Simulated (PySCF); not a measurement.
HIn, charge -1, doublet, geometry from GFN2-xTB (such geometries of metal compounds can be far from the true shape) (a state made from the parent by changing its charge; the spin is typed, not shown lowest) (core potentials on In); PBE/def2-SVPD, IEF-PCM(chloroform) (PySCF).

Input for PySCF:
```python
from pyscf import gto, scf, dft, solvent

mol = gto.M(
    atom='''
In   -0.00000000   -0.00000000   -0.03576299
H     0.00000000    0.00000000    1.75238651
''',
    basis='def2-svpd',
    ecp={'In': 'def2-svpd'},
    charge=-1,
    spin=1,
    verbose=4,
)

mf = dft.UKS(mol)
mf.xc = 'pbe'
mf = mf.PCM()
mf.with_solvent.method = 'IEF-PCM'
mf.with_solvent.eps = 4.7113
mf.with_solvent.vdw_scale = 1.0
mf.kernel()
```

Output, abridged:

```
PySCF version 2.14.0

[INPUT] verbose = 4
[INPUT] num. atoms = 2
[INPUT] num. electrons = 23
[INPUT] charge = -1
[INPUT] spin (= nelec alpha-beta = 2S) = 1
[INPUT] symmetry False subgroup None
[INPUT] Mole.unit = angstrom
[INPUT] Symbol           X                Y                Z      unit          X                Y                Z       unit  Magmom
[INPUT]  1 In     0.000000000000   0.000000000000  -0.035762990000 AA    0.000000000000   0.000000000000  -0.067582256496 Bohr   0.0
[INPUT]  2 H      0.000000000000   0.000000000000   1.752386510000 AA    0.000000000000   0.000000000000   3.311530568282 Bohr   0.0

nuclear repulsion = 6.21464895934037
number of shells = 16
number of NR pGTOs = 77
number of NR cGTOs = 40
basis = def2-svpd
ecp = {'In': 'def2-svpd'}

******** <class 'pyscf.solvent._attach_solvent.PCMUKS'> ********
method = PCMUKS
initial guess = minao
damping factor = 0
level_shift factor = 0
DIIS = <class 'pyscf.scf.diis.CDIIS'>
diis_start_cycle = 1
diis_space = 8
diis_damp = 0
SCF conv_tol = 1e-09
SCF conv_tol_grad = None
SCF max_cycles = 50
direct_scf = True
direct_scf_tol = 1e-13
number electrons alpha = 12  beta = 11
XC library pyscf.dft.libxc version 7.1.2
    S. Lehtola, C. Steigemann, M. J. T. Oliveira, and M. A. L. Marques,  SoftwareX 7, 1–5 (2018)
XC functionals = pbe
    J. P. Perdew, K. Burke, and M. Ernzerhof,  Phys. Rev. Lett. 77, 3865 (1996)
    J. P. Perdew, K. Burke, and M. Ernzerhof,  Phys. Rev. Lett. 78, 1396 (1997)
    J. P. Perdew, K. Burke, and M. Ernzerhof,  Phys. Rev. Lett. 77, 3865 (1996)
    J. P. Perdew, K. Burke, and M. Ernzerhof,  Phys. Rev. Lett. 78, 1396 (1997)
radial grids:
    Treutler-Ahlrichs [JCP 102, 346 (1995); DOI:10.1063/1.469408] (M4) radial grids

becke partition: Becke, JCP 88, 2547 (1988); DOI:10.1063/1.454033
pruning grids: <function nwchem_prune>
grids dens level: 3
symmetrized grids: False
atomic radii adjust function: <function treutler_atomic_radii_adjust>
small_rho_cutoff = 0
******** <class 'pyscf.solvent.pcm.PCM'> (In testing) ********

WARN: PCM is an experimental feature. It is still in testing.
Features and APIs may be changed in the future.

lebedev_order = 29 (302 grids per sphere)
eps = 4.7113
frozen = False
Set gradient conv threshold to 3.16228e-05
tot grids = 31688
PCM E_diel = -0.226633832087747
Solvent Energy = -0.226633832087747
init E= -170.032302769817

PCM E_diel = -0.10274772164668
Solvent Energy = -0.10274772164668
cycle= 1 E= -190.0159618811  delta_E=  -20  |g|= 1.32  |ddm|= 8.99
PCM E_diel = -0.0337580928783492
Solvent Energy = -0.0337580928783492
cycle= 2 E= -188.944349524787  delta_E= 1.07  |g|= 2.33  |ddm|= 4.83
PCM E_diel = -0.0662755024298676
Solvent Energy = -0.0662755024298676
cycle= 3 E= -190.767176226413  delta_E= -1.82  |g|= 0.0241  |ddm|= 1.94
PCM E_diel = -0.0641422876329533
Solvent Energy = -0.0641422876329533
cycle= 4 E= -190.767639861354  delta_E= -0.000464  |g|= 0.00856  |ddm|= 0.0764
PCM E_diel = -0.0647466365444772
Solvent Energy = -0.0647466365444772
cycle= 5 E= -190.767715939542  delta_E= -7.61e-05  |g|= 0.00223  |ddm|= 0.0222
PCM E_diel = -0.0646612914006745
Solvent Energy = -0.0646612914006745
cycle= 6 E= -190.76772085025  delta_E= -4.91e-06  |g|= 0.000225  |ddm|= 0.00495
PCM E_diel = -0.0646651934072329
Solvent Energy = -0.0646651934072329
cycle= 7 E= -190.767720907364  delta_E= -5.71e-08  |g|= 4.52e-05  |ddm|= 0.000886
PCM E_diel = -0.0646638138216604
Solvent Energy = -0.0646638138216604
cycle= 8 E= -190.767720910007  delta_E= -2.64e-09  |g|= 4.75e-06  |ddm|= 0.000167
PCM E_diel = -0.0646635813925458
Solvent Energy = -0.0646635813925458
cycle= 9 E= -190.767720910522  delta_E= -5.15e-10  |g|= 3.78e-06  |ddm|= 0.000116
PCM E_diel = -0.0646636628018746
Solvent Energy = -0.0646636628018746
Extra cycle  E= -190.767720910951  delta_E= -4.3e-10  |g|= 3.79e-06  |ddm|= 0.000103
converged SCF energy = -190.767720910951  <S^2> = 0.75255302  2S+1 = 2.0025514
```
